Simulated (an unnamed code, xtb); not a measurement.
PBE against PBE0 for SiH2(Me)2 (SMILES C[SiH2]C), multiplicity 1. Each level is taken at its own relaxed geometries (xtb for GFN2-xTB; the unnamed code for the rest; where no basis is named, def2-TZVP; correlated levels with the program's default frozen cores; DFT functionals carry a dispersion term only where D3 is named).

The structure compared is the lowest at PBE0 among those that both levels reach and that pass the checks made (modes over 15 cm⁻¹, clear bonding, no singlet with degenerate open orbitals and, where defined, T1 under 0.022 for singlets or 0.03 for open shells and <S²> within 0.1 of the pure value). Its geometry at PBE0:

```xyz
11

Si     0.0004     0.2813     0.6664
C     -1.5500    -0.1334    -0.2986
C      1.5497    -0.1218    -0.3053
H      0.0060    -0.4807     1.9484
H     -0.0045     1.7318     1.0133
H     -1.5914     0.4318    -1.2331
H     -2.4459     0.1059     0.2791
H     -1.5835    -1.1975    -0.5460
H      1.5822     0.4426    -1.2407
H      2.4462     0.1256     0.2680
H      1.5908    -1.1858    -0.5515
```
Charge 0, spin multiplicity 1.

| quantity | GFN2-xTB | PBE | PBE0 | MP2 | PBE − PBE0 |
|---|---|---|---|---|---|
| Cs saddle (mode on H atoms) above the C2v minimum (kcal/mol) | 0.8 | 1.4 | 1.5 | - | -0.1 |
| mean C–H bond (Å) | 1.086 | 1.100 | 1.093 | 1.092 | +0.007 |
| mean C–Si bond (Å) | 1.899 | 1.884 | 1.873 | 1.875 | +0.011 |
| mean Si–H bond (Å) | 1.470 | 1.500 | 1.491 | 1.483 | +0.009 |
| highest mode (cm⁻¹) | 3045 | 3055 | 3136 | 3165 | -81 |
| harmonic zero-point energy (kcal/mol) | 55.86 | 54.90 | 56.46 | 57.23 | -1.56 |

A dash: that level gave no like point that passes the checks.

Energy differences are electronic, without zero-point terms. The ab initio and DFT runs are restricted. MP2 started from a stationary point reached with PBE/def2-TZVP. Only some starts were tried; other isomers or loose complexes may lie lower. Modes are matched by rank, not by symmetry. 

PBE0 is itself an approximate functional, so these are differences between two approximations. Differences are taken before rounding.
Bonds are judged by distance (1.2 times the sum of covalent radii, 1.32 for bridging hydrogen, 1.5 where pieces are held stiffly; atoms across a flat four-ring of two O, N, S or halogen bridges, and doubly bridged s-block atoms, are not joined).
